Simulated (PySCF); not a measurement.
Two-component Hartree-Fock for Rf⁶⁰⁺ (rutherfordium, charge +60)

Start: [Kr] 4d8; 4d3/2 filled at m_j = -3/2, -1/2, +1/2, +3/2; 4d5/2 filled at m_j = -1/2, +1/2, +3/2, +5/2. Calculated with PySCF 2.14 in an uncontracted even-tempered set (16 s from 11 bohr⁻², ratio 2.8; 14 p from 14 bohr⁻², ratio 2.8; 9 d from 14 bohr⁻², ratio 2.8; 3 f from 56 bohr⁻², ratio 3): generalised Hartree-Fock with the X2C-1e Hamiltonian and a Gaussian nucleus; one run each with spin-orbit coupling (SO) switched off, then screened by Boettger's factors.

| spinor shell | electrons | ε, spin-free (eV) | ε, screened SO (eV) | weight of nominal j (screened SO) | rms radius, screened SO (bohr) |
| --- | --- | --- | --- | --- | --- |
| 1s1/2 | 2 | -161318.8 | -161135.8 | 1.000 | 0.0125 |
| 2s1/2 | 2 | -34595.3 | -34534.9 | 1.000 | 0.0508 |
| 2p1/2 | 2 | -28095.5 | -33542.9 | 1.000 | 0.0420 |
| 2p3/2 | 4 | -28095.5 | -26363.6 | 1.000 | 0.0532 |
| 3s1/2 | 2 | -11574.9 | -11553.8 | 1.000 | 0.130 |
| 3p1/2 | 2 | -9782.7 | -11105.1 | 1.000 | 0.122 |
| 3p3/2 | 4 | -9782.7 | -9341.0 | 1.000 | 0.144 |
| 3d3/2 | 4 | -8490.8 | -8683.5 | 1.000 | 0.123 |
| 3d5/2 | 6 | -8490.8 | -8348.9 | 1.000 | 0.128 |
| 4s1/2 | 2 | -5220.0 | -5212.3 | 1.000 | 0.270 |
| 4p1/2 | 2 | -4577.6 | -5019.1 | 1.000 | 0.265 |
| 4d3/2 | 4 | -4077.5 | -4139.8 | 0.999 | 0.284 |
| 4d5/2 | 4 | -4077.5 | -4029.8 | 0.999 | 0.293 |

Question: Where does 4p3/2 lie, and what is the 4p spin-orbit splitting (screened SO)?

Answer: At -4427.3 eV, 591.84 eV above 4p1/2.

```csv
quantity,spin-free,screened SO
E (hartree),-35628.33455,-35838.28214
M_J,4,4
⟨J²⟩,20.000,20.000
⟨L²⟩,12.000,13.778
⟨S²⟩,2.000,2.087
```

Each row is a mean over spinors that exchange with the open shell spreads, by up to 30.525 eV (4p3/2).

Breit and QED terms are absent; they matter most for the inner s and p1/2 levels.

Densities and radii are taken from the X2C orbitals without a picture-change correction, which distorts them close to the nucleus.

Without spin-orbit coupling the j labels of p, d and f shells carry no meaning; the spin-free column gives the mean over the occupied spinors of each nl shell.

Time and hardware: of two timed runs behind this, the shorter needed 7.2 s of wall time and the longer 15 s, on one thread of Intel Xeon Platinum 8375C. The hosts were shared with other jobs, which can slow a run. Work shared with other runs, such as the integrals, isn't counted.
